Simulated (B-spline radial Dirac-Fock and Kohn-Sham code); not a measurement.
**Energy-loss ionisation edge P5 of Ts**

System: atomic tennessine, configuration [Rn] 5f14 6d10 7s2 7p5 (predicted ground configuration). These are calculated numbers from a B-spline atomic structure program; the model is the first Born approximation with generalised oscillator strengths from a Dirac-Hartree-Slater potential (longitudinal and transverse terms; continuum final states only, so no white lines or fine structure). The edge is taken at 33.14 eV (orbital energy of the model).

Input of the calculation (task.json; shells as n, l, electrons):

```json
{"items": [{
  "Z": 117,
  "q": 0,
  "cfg": [[1, 0, 2], [2, 0, 2], [2, 1, 6], [3, 0, 2], [3, 1, 6], [3, 2, 10], [4, 0, 2], [4, 1, 6], [4, 2, 10], [4, 3, 14], [5, 0, 2], [5, 1, 6], [5, 2, 10], [5, 3, 14], [6, 0, 2], [6, 1, 6], [6, 2, 10], [7, 0, 2], [7, 1, 5]],
  "A": 294,
  "rrms": 6.1289,
  "do": "eels",
  "beams": [[60, 50], [60, 100], [80, 5], [80, 100], [100, 5], [100, 10], [100, 50], [100, 100], [120, 50], [120, 100], [200, 5], [200, 50], [200, 100], [300, 100]]
}]}
```

Run with: `python xray2_run.py task.json out`

Edge shape dσ/dE in barn per eV:

```
E − edge (eV)  80 kV, 5 mrad  100 kV, 10 mrad  200 kV, 50 mrad
            1           8220             8810             6380
            3          15000            15700            11300
            6          42500            43900            31100
           10          70400            73800            52700
           15          38500            41400            30200
           20          21100            23300            17500
           30           8570            10100             8270
           40           4090             5250             5050
           50           2020             2540             2690
           65            835             1090             1180
           80            404              574              754
          100            174              272              490
          125           70.8              119              316
          150           33.2             57.8              218
          200           10.7             18.5              114
          250           5.21             8.66             66.4
          300           3.22             5.37             42.7
```

For the first setting the maximum lies 10 eV above the edge. The intensity 300 eV above the edge is 0.0046 % of the maximum.
